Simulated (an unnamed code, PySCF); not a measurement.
Al(H)2(Cl)(HOMe) (CH6AlClO), SMILES CO.[AlH2][Cl] (of its parts, which are bonded in the computed structure), neutral, multiplicity 1. Atoms are numbered in the order given.

```xyz
10

Al     1.0386     0.1905     0.2036
H      0.9830     0.6421     1.7308
H      2.2707     0.5813    -0.7254
Cl     0.0412    -1.6755    -0.1861
C     -1.6753     1.4364    -0.2465
O     -0.2888     1.3872    -0.6352
H     -1.8033     2.0519     0.6567
H     -1.9622     0.3979    -0.0407
H     -2.2755     1.8282    -1.0789
H      0.0314     2.2432    -0.9560
```

Geometry optimised at r2SCAN-D4/def2-SVP. The structure was generated by enumeration; whether it is a known compound was not checked.

Two levels are set side by side: PBE-D3(BJ)/def2-SVP (unnamed code) and r2SCAN-D4/def2-SVP (unnamed code). Each level has its own optimised geometry; the coordinates shown are those of the second. Frequencies come from the Hessian of PySCF at each geometry. Differences are taken from unrounded values.

```
quantity                            r2SCAN-D4  PBE-D3(BJ)  PBE-D3(BJ) minus r2SCAN-D4
----------------------------------  ---------  ----------  --------------------------
mean bond length (Å)                    1.446       1.457                       0.011
bond Al1–Cl4 (Å)                        2.151       2.161                       0.009
bond Al1–O6 (Å)                         1.974       2.002                       0.027
bond C5–O6 (Å)                          1.441       1.444                       0.003
bond Al1–H2 (Å)                         1.593       1.604                       0.011
bond Al1–H3 (Å)                         1.592       1.602                       0.011
bond C5–H7 (Å)                          1.100       1.109                       0.009
bond C5–H8 (Å)                          1.097       1.105                       0.008
bond C5–H9 (Å)                          1.099       1.107                       0.009
bond O6–H10 (Å)                         0.969       0.976                       0.008
highest harmonic wavenumber (cm⁻¹)       3810        3703                        -108
mean harmonic wavenumber (cm⁻¹)          1269        1234                         -35
zero-point energy (kcal/mol)            43.55       42.34                       -1.21
```
